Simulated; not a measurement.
Relaxation of GeI4 (intended: SMILES [I][Ge]([I])([I])[I]; every atom displaced at random, sigma 0.20 A). Method: PBE/def2-TZVP with def2 ECPs, restricted as run.

Input:
```yaml
crystal:
  periodic: [false, false, false]
  atoms:
    - { symbol: I, position_ang: [-1.217, 2.0441, -0.98] }
    - { symbol: Ge, position_ang: [0.1192, -0.0651, 0.141] }
    - { symbol: I, position_ang: [-1.4297, -1.7192, -0.3767] }
    - { symbol: I, position_ang: [0.388, 0.3276, 2.4809] }
    - { symbol: I, position_ang: [2.1395, -0.5875, -1.2652] }
basis:
  gaussian: { orbitals: def2-TZVP }
hamiltonian:
  xc: pbe
magnetization:
  spin_polarized: false
relax:
  f_tol: 0.004
  max_steps: 150
  escape_saddle: false
```

Output:

```
[...]
integrals: 0.29 GiB planned
1826 factors; their error is unknown
mean field: 1.44 GiB planned
mean field evaluation 1: about -88915.8713 eV, gradient 2.6e1 eV
mean field evaluation 2: about -88914.8200 eV, gradient 3.8e1 eV
mean field evaluation 4: about -88916.6388 eV, gradient 2.7e0 eV
mean field evaluation 8: about -88916.6538 eV, gradient 6.6e-2 eV
mean field evaluation 16: about -88916.6209 eV, gradient 3.2e-4 eV
mean field -88916.62093499 eV, -3267.6255495105 hartree, gradient 2.2e-5 eV, S^2 0.000000; 0 other end points of the search recorded, 0 dependent functions left out
the calculation of the forces begins
reference -88916.62097279 eV, -3267.6255508995 hartree; 66, 66 occupied and 182, 182 virtual orbitals, 1826 factors
relax step   1: F+E_penalty+E_count = -88916.62093499 eV  Δ(F+E_penalty+E_count) = +0.000e0 eV  max|allowed force component| = 2.572e0 eV/Å  Δτ_max = 0.0000 Å  (29 SCF iters, accepted)
these checks for a lower state are left out or cut short: starts, cluster_reference, orbital_swaps, neighbouring_geometries, increment
integrals: 0.29 GiB planned
1826 factors; their error is unknown
mean field: 1.43 GiB planned
mean field -88917.21190903 eV, -3267.6472674059 hartree, gradient 1.9e-5 eV, S^2 0.000000; 0 other end points of the search recorded, 0 dependent functions left out
the calculation of the forces begins
reference -88917.21194737 eV, -3267.6472688151 hartree; 66, 66 occupied and 182, 182 virtual orbitals, 1826 factors
relax step   2: F+E_penalty+E_count = -88917.21190903 eV  Δ(F+E_penalty+E_count) = -5.910e-1 eV  max|allowed force component| = 4.794e-1 eV/Å  Δτ_max = 0.1937 Å  (37 SCF iters, accepted)
these checks for a lower state are left out or cut short: starts, cluster_reference, orbital_swaps, neighbouring_geometries, increment
integrals: 0.29 GiB planned
1826 factors; their error is unknown
mean field: 1.44 GiB planned
mean field evaluation 32: about -88917.2898 eV, gradient 3.3e-3 eV
mean field -88917.28979518 eV, -3267.6501296691 hartree, gradient 1.0e-5 eV, S^2 0.000000; 0 other end points of the search recorded, 0 dependent functions left out
the calculation of the forces begins
reference -88917.28983337 eV, -3267.6501310725 hartree; 66, 66 occupied and 182, 182 virtual orbitals, 1826 factors
relax step   3: F+E_penalty+E_count = -88917.28979518 eV  Δ(F+E_penalty+E_count) = -7.789e-2 eV  max|allowed force component| = 5.545e-2 eV/Å  Δτ_max = 0.1059 Å  (31 SCF iters, accepted)
these checks for a lower state are left out or cut short: starts, cluster_reference, orbital_swaps, neighbouring_geometries, increment
integrals: 0.29 GiB planned
1826 factors; their error is unknown
mean field: 1.44 GiB planned
mean field -88917.29065288 eV, -3267.6501611889 hartree, gradient 1.8e-5 eV, S^2 0.000000; 0 other end points of the search recorded, 0 dependent functions left out
the calculation of the forces begins
reference -88917.29069110 eV, -3267.6501625936 hartree; 66, 66 occupied and 182, 182 virtual orbitals, 1826 factors
relax step   4: F+E_penalty+E_count = -88917.29065288 eV  Δ(F+E_penalty+E_count) = -8.577e-4 eV  max|allowed force component| = 3.713e-3 eV/Å  Δτ_max = 0.0128 Å  (31 SCF iters, accepted)
integrals: 0.29 GiB planned
1826 factors; their error is unknown
mean field: 1.44 GiB planned
mean field -88917.29065288 eV, -3267.6501611889 hartree, gradient 2.4e-5 eV, S^2 0.000000; 1 other end points of the search recorded, 0 dependent functions left out
the calculation of the forces begins
reference -88917.29069110 eV, -3267.6501625936 hartree; 66, 66 occupied and 182, 182 virtual orbitals, 1826 factors
Total energy: -88917.29069110 eV, -3267.6501625936 hartree
Atom 0 at    -1.060430     2.096350    -0.953377 Å, force     0.001936    -0.003633     0.000929 eV/Å
Atom 1 at    -0.000156    -0.000069     0.000086 Å, force     0.000648     0.000269    -0.000364 eV/Å
Atom 2 at    -1.573383    -1.962616    -0.318565 Å, force     0.002217     0.003472     0.001629 eV/Å
Atom 3 at     0.450360     0.331574     2.472983 Å, force    -0.001393    -0.001544    -0.003713 eV/Å
Atom 4 at     2.183609    -0.465340    -1.201128 Å, force    -0.003409     0.001436     0.001519 eV/Å
Dipole moment:    -0.000107    -0.000042     0.000063 e Å
```

Vibrations at the relaxed geometry, end of the output:

```
integrals: 0.29 GiB planned
1826 factors; their error is unknown
mean field: 1.43 GiB planned
mean field -88917.29073885 eV, -3267.6501643482 hartree, gradient 1.1e-6 eV, S^2 0.000000; 0 other end points of the search recorded, 0 dependent functions left out
the calculation of the forces begins
reference -88917.29077827 eV, -3267.6501657971 hartree; 66, 66 occupied and 182, 182 virtual orbitals, 1826 factors
Total energy: -88917.29079038 eV, -3267.6501662420 hartree
Atom 0 at    -1.060430     2.096350    -0.953377 Å, force     0.002010    -0.003620     0.001022 eV/Å
Atom 1 at    -0.000156    -0.000069     0.000086 Å, force     0.000579     0.000252    -0.000378 eV/Å
Atom 2 at    -1.573383    -1.962616    -0.318565 Å, force     0.002270     0.003437     0.001646 eV/Å
Atom 3 at     0.450360     0.331574     2.472983 Å, force    -0.001431    -0.001498    -0.003816 eV/Å
Atom 4 at     2.183609    -0.465340    -1.201127 Å, force    -0.003428     0.001429     0.001526 eV/Å
Dipole moment:    -0.000106    -0.000041     0.000064 e Å
Vibrations: 49.17 49.23 74.43 74.45 74.46 151.28 253.04 253.11 253.14 cm⁻¹, zero-point energy 0.076394 eV
```

Outcome: the intended bonds are there; minimum. Bonds are judged by distance (1.2 times the sum of covalent radii, 1.32 for bridging hydrogen, 1.5 where pieces are held stiffly; atoms across a flat four-ring of two O, N, S or halogen bridges, and doubly bridged s-block atoms, are not joined).
